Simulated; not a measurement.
`[CH3][Hf]([CH3])([CH3])[OH]`. Total charge 0; spin multiplicity 1. Hf: def2 effective core potential.

```xyz
15

C    -1.5745    1.3675   -0.3364
Hf    0.1376   -0.0526   -0.3928
C     1.7416    0.7590    0.9185
C    -0.5463   -1.9787    0.4866
O     0.7695   -0.3001   -2.1799
H    -1.5077    2.1753   -1.0734
H    -1.6411    1.8367    0.6548
H    -2.5267    0.8492   -0.5091
H     1.5057    0.5533    1.9717
H     2.7318    0.3343    0.7198
H     1.8305    1.8484    0.8179
H     0.2974   -2.5659    0.8716
H    -1.0902   -2.6179   -0.2177
H    -1.2168   -1.7872    1.3357
H     1.0893   -0.4212   -3.0672
```

(1) List the harmonic frequencies (cm⁻¹, unscaled) at PBE0-D4/def2-TZVP. (Estimate.)

(2) Is this a minimum?

(3) Give the ideal-gas thermochemistry at 298.15 K and 1 bar (rigid rotor, harmonic oscillator; point group C3, symmetry number 3).

(4) And at 400, 500, 600, 800 and 1000 K?

Answers

(1) The program gave: 30, 36, 56, 121, 123, 124, 140, 141, 193, 193, 397, 428, 428, 494, 504, 505, 517, 523, 524, 706, 1174, 1175, 1179, 1413, 1419, 1419, 1421, 1421, 1425, 3003, 3003, 3005, 3079, 3080, 3080, 3098, 3099, 3100, 4027.

(2) Yes, all 39 modes are real.

(3) Zero-point energy 297.9 kJ/mol; H(298) − E = 332.7 kJ/mol; entropy 459.6 J/(mol·K), of which translation 177.2, rotation 106.2, vibration 176.2; G(298) − E = 195.7 kJ/mol. Modes under 100 cm⁻¹ are hindered rotations or soft bends, so the harmonic entropy is rough.

(4) 
```csv
T (K),H − E (kJ/mol),S (J/mol/K),G − E (kJ/mol)
400,351.3,513.1,146.1
500,371.6,558.3,92.4
600,393.4,598.1,34.6
800,441.2,666.6,-92.1
1000,493.3,724.7,-231.4
```

Wall-clock times of runs on this molecule (15 atoms): PBE0-D4/def2-TZVP relaxation, 2.8 min; PBE0-D4/def2-TZVP vibrational analysis, 5.4 min. They ran on 4 threads of Arm Neoverse V1. The hosts were shared, and the program was a development build.
